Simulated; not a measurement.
Reaction (ligand exchange at a Ga–O bond): `[F][GaH][O][SiH3]` + `C[SeH]` → `C[Se][GaH][F]` + `O[SiH3]`

Computed with an electronic-structure code on PBE0-D4/def2-TZVP structures; ΔE is electronic, products minus reactants. CBS: MP2 limit from def2 TZ/QZ plus the TZ coupled-cluster correction, frozen cores. Functionals use def2-TZVPP. B3LYP here is the variant with VWN-RPA as its local correlation; programs differ in this. HSE06 is defined as in plane-wave codes. For Ga, Se outer-core shells are correlated without core-valence functions, which leaves a few kJ/mol of doubt a bond. Scalar relativity is left out up to krypton. One conformer a species, not always the lowest.

```tsv
level	ΔE (kJ/mol)	difference from CCSD(T)/CBS
LDA (SPW92)	-40.3	-10.8
PBE-D4	-39.4	-9.9
B3LYP-D4	-29.4	0.1
PBE-QIDH	-30.1	-0.6
r2SCAN	-32.3	-2.8
PBE0	-36.4	-6.9
B3LYP	-27.8	1.7
r2SCANh	-32.4	-2.9
HSE06	-36.7	-7.2
LC-ωPBE	-24.8	4.7
CCSD(T)/def2-SVP	-10.2	19.3
MP2/def2-TZVPP	-24.3	5.2
SCS-MP2/def2-TZVPP	-18.3	11.2
CCSD/def2-TZVPP	-20.5	9.0
MP2/def2-QZVPP	-27.3	2.2
HF/CBS(def2)	-11.6	17.9
CCSD(T)/CBS	-29.5	0
```

Largest T1 diagnostic among the species: 0.014.

In def2-TZVPP, CCSD(T) changes the Hartree–Fock value by −7.7 kJ/mol (the triples alone add −2.1 kJ/mol) and MP2 changes it by −9.5 kJ/mol. From BLYP to BHLYP (50 % exact exchange), in def2-TZVPP and without D4, ΔE moves by +4.0 kJ/mol. Leaving LDA and LC-ωPBE aside and taking each functional with its dispersion term where it has one, the values, not all of them listed here, spread over 16.7 kJ/mol, from PBE-D4 to CAM-B3LYP-D4.

CCSD(T)/CBS has its own doubt, a few kJ/mol and more with outer-core shells, so smaller differences from it don't rank the levels.

Wall times of runs on species here (6 to 8 atoms): PBE-D4/def2-TZVPP single point (4 runs), 1.1 to 2.8 s each on 2 to 4 threads; LC-wPBE/def2-TZVPP single point (2 runs), 2.9 to 3.1 s each on 2 to 4 threads; MP2/def2-QZVPP single point (4 runs), 4.3 to 21 s each on 2 to 4 threads; PBE0-D4/def2-TZVP vibrational analysis (4 runs), 22 s to 2.2 min each on 2 to 4 threads, plus one NVIDIA H100 GPU for one of the runs. The processor was AMD EPYC 7R13 (where recorded). Some hosts and some GPUs were shared, so the times are rough. The program was a development build.
